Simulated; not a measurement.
`C=C(C)CBr` and `C=C(C)S[SiH3]` differ in one atom or group.

PBE0-D4/def2-TZVP geometries, multiplicity 1. Each molecule was computed in one conformer, which needn't be the lowest.

Scalar relativity is left out up to krypton. Spin–orbit coupling is left out; it splits and shifts lone-pair levels of the heavy atoms by tenths of an eV.

| property | `C=C(C)CBr` |
| --- | --- |
| HOMO–LUMO gap (PBE/def2-TZVPP) / eV | 4.75 |
| HOMO–LUMO gap (ωB97M-V/def2-TZVPP) / eV | 11.11 |
| HOMO–LUMO gap (B3LYP/def2-TZVPP) / eV | 6.40 |
| size of the dipole moment (ωB97M-V/def2-TZVPP) / D | 1.90 |
| LUMO energy (B3LYP/def2-TZVPP) / eV | -0.92 |
| LUMO energy (ωB97M-V/def2-TZVPP) / eV | 1.39 |

**Question.** What does the change do to each property? (Estimate.)

**Answer.** The calculation gave: 
```json
{"property": "HOMO–LUMO gap (PBE/def2-TZVPP) / eV", "`C=C(C)S[SiH3]`": "4.47", "shift": "-0.28"}
{"property": "HOMO–LUMO gap (ωB97M-V/def2-TZVPP) / eV", "`C=C(C)S[SiH3]`": "10.83", "shift": "-0.28"}
{"property": "HOMO–LUMO gap (B3LYP/def2-TZVPP) / eV", "`C=C(C)S[SiH3]`": "6.20", "shift": "-0.20"}
{"property": "size of the dipole moment (ωB97M-V/def2-TZVPP) / D", "`C=C(C)S[SiH3]`": "1.35", "shift": "-0.55"}
{"property": "LUMO energy (B3LYP/def2-TZVPP) / eV", "`C=C(C)S[SiH3]`": "-0.60", "shift": "0.32"}
{"property": "LUMO energy (ωB97M-V/def2-TZVPP) / eV", "`C=C(C)S[SiH3]`": "1.60", "shift": "0.21"}
```

With PBE0 the HOMO rises by 0.50 eV and the LUMO rises by 0.29 eV, so the gap narrows by about 0.21 eV. PBE moves the HOMO by 0.58 eV and ωB97M-V by 0.49 eV. Dipoles are sizes alone; their direction can turn.

B3LYP here is the variant with VWN-RPA as its local correlation; programs differ in this.

Positive LUMOs are unbound, so they and the gaps depend on the basis.

Wall times of runs on species here (12 to 13 atoms): PBE0-D4/def2-TZVPP single point (2 runs), 3.5 to 4.5 s each; B97M-V/def2-TZVPP single point, 11 s; wB97M-V/def2-TZVPP single point (2 runs), 13 to 17 s each; PBE0-D4/def2-TZVP relaxation (2 runs), 43 s to 1.7 min each; PBE0-D4/def2-TZVP vibrational analysis, 3 min. They ran on 4 threads of Arm Neoverse V1 or Arm Neoverse V2. The hosts were shared, and the program was a development build.
